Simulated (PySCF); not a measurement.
Nuclear quadrupole coupling in `C=C1C=C1OCC`

Compound: C6H8O.
Geometry (GFN2-xTB, Å), atoms numbered from 1 in this order:
```
atom  x, y, z in Å
C1     2.474    1.055    0.429
C2     1.956    0.005   -0.169
C3     2.052   -1.244   -0.905
C4     0.836   -0.795   -0.603
O5    -0.466   -0.952   -0.665
C6    -1.243    0.034    0.020
C7    -2.648    0.024   -0.555
H8     3.539    1.198    0.485
H9     1.855    1.807    0.889
H10    2.658   -1.989   -1.358
H11   -0.776    1.018   -0.101
H12   -1.263   -0.215    1.089
H13   -3.270    0.732   -0.014
H14   -2.628    0.299   -1.607
H15   -3.080   -0.969   -0.465
```

Field gradients from the PBE0/pcSseg-1 density (PySCF, non-relativistic), principal values in atomic units, ordered |Vxx| ≤ |Vyy| ≤ |Vzz|:

```json
{"atom": "O5", "Vxx": "-0.3445", "Vyy": "-1.4530", "Vzz": "1.7975"}
```

Problem. Find the asymmetry η = (Vxx − Vyy)/Vzz and the couplings χ = eQV/h (234.96 MHz × Q in barn × V in au), with Q(17O) = −0.0256 b.

Solution. 
```
atom   environment  nucleus     η  χzz (MHz)  χxx (MHz)  χyy (MHz)
  O5  ether oxygen      17O  0.62     -10.81       2.07       8.74
```

The tensor is traceless: Vxx + Vyy + Vzz = 0.

Problem. What is Vzz at O5 in SI units (1 au = 9.71736 × 10²¹ V/m²)?

Solution. 1.7975 au = 17.467 × 10²¹ V/m².

Were the hydrogens deuterons (Q(2H) = 0.00286 b), χzz would run from 190 kHz (H12 and H11) to 250 kHz (H10).

One conformer (not necessarily the lowest) at the GFN2-xTB geometry, without solvent, vibrations or thermal averaging. GFN2-xTB bond lengths can be off by several hundredths of an ångström, more for odd bonds, and the gradients follow them. These gradients aren't converged with respect to the basis.

Timing: the PBE0/pcSseg-1 NMR shielding run behind this (15 atoms in its input) took 21 s on one thread of Arm Neoverse V2, with a peak memory of 0.72 GiB. The host was shared, so the time is rough.
